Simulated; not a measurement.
Results of a calculation; reference values are marked as such.
Species: Pd III. Configuration: [Kr] 4d8.

Level of theory: Dirac Kohn-Sham, PBE, spin-unpolarised, spherical densities, point nucleus; open shells fill j = l - 1/2 first (a radial shooting solver on a logarithmic mesh with Libxc functionals).

Energy parts (eV):
| part | energy |
|---|---|
| total | -137304.740 |
| kinetic | 143421.736 |
| electron-nucleus | -331748.400 |
| Hartree | 54925.193 |
| exchange-correlation | -3903.269 |

Orbitals (lengths in bohr, moments of r in powers of bohr; r(max) is where P^2 peaks):
orbital	occ.	eigenvalue (eV)	<1/r>	r(max)	<r^4>
1s1/2	2	-24178.00	48.24	0.02065	4.882e-06
2s1/2	2	-3550.855	11.09	0.1169	0.0008735
2p1/2	2	-3295.358	11.07	0.09051	0.0005711
2p3/2	4	-3135.960	10.43	0.09468	0.0006544
3s1/2	2	-661.0060	3.863	0.3420	0.04161
3p1/2	2	-560.1915	3.767	0.3285	0.04155
3p3/2	4	-532.4068	3.612	0.3383	0.04635
3d3/2	4	-353.9734	3.444	0.2807	0.04301
3d5/2	6	-348.4336	3.404	0.2835	0.04454
4s1/2	2	-110.3648	1.467	0.8508	1.524
4p1/2	2	-79.1099	1.346	0.8918	2.172
4p3/2	4	-74.6036	1.298	0.9164	2.448
4d3/2	4	-27.5994	0.9814	1.068	9.451
4d5/2	4	-27.0733	0.9689	1.079	9.930
5s1/2	0	-20.2332	0.4941	2.280	86.53
5p1/2	0	-14.3527	0.4105	2.697	176.1
5p3/2	0	-13.9391	0.3994	2.774	193.3

The highest occupied level is 4d5/2 at -27.073 eV. The density falls to 0.001 e/bohr^3 at r = 3.36 bohr.

Timing: the run behind this took 0.17 s of wall time on one thread (processor not recorded).
